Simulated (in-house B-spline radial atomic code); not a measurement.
Configurations of Md⁸⁺, with energies counted from [Rn] 5f7. Method: Dirac-Hartree-Fock, average of configuration, Fermi nucleus of rms radius 5.89206 fm. Calculated with a B-spline radial code for spherical atoms. Energies include first-order Breit, QED and recoil terms.

Occupations are held fixed; configurations that lie above the ionisation limit could autoionise.

```tsv
configuration	E - E(ref) (eV)	highest orbital	its <r> (bohr)
[Rn] 5f6 7p1	68.066	7p3/2	2.621
[Rn] 5f6 7d1	84.902	7d5/2	3.13
[Rn] 5f6 9s1	105.51	9s1/2	5.336
[Rn] 5f6 8g1	121.43	8g7/2	8.447
[Xe] 4f14 5d9 5f7 6s2 6p6 6g1	258.97	6g7/2	4.074
```

Q: Order these further configurations by energy, lowest first.
A. [Rn] 5f6 9d1
B. [Rn] 5f6 8s1
C. [Rn] 5f6 9g1
D. [Xe] 4f14 5d10 5f7 6s2 6p5 8g1
E. [Rn] 5f6 6d1

A: E (40.396 eV), B (88.459 eV), A (114.32 eV), C (125.47 eV), D (125.77 eV).

Q: How far above the reference does [Xe] 4f14 5d10 5f7 6s2 6p5 10d1 lie?

A: 125.08 eV; its least bound orbital is 10d5/2 with <r> = 9.252 bohr.

Cost: 12 timed runs behind this took 1.7 to 2.2 s of wall time each (median 1.9 s), on one thread (processor not recorded).
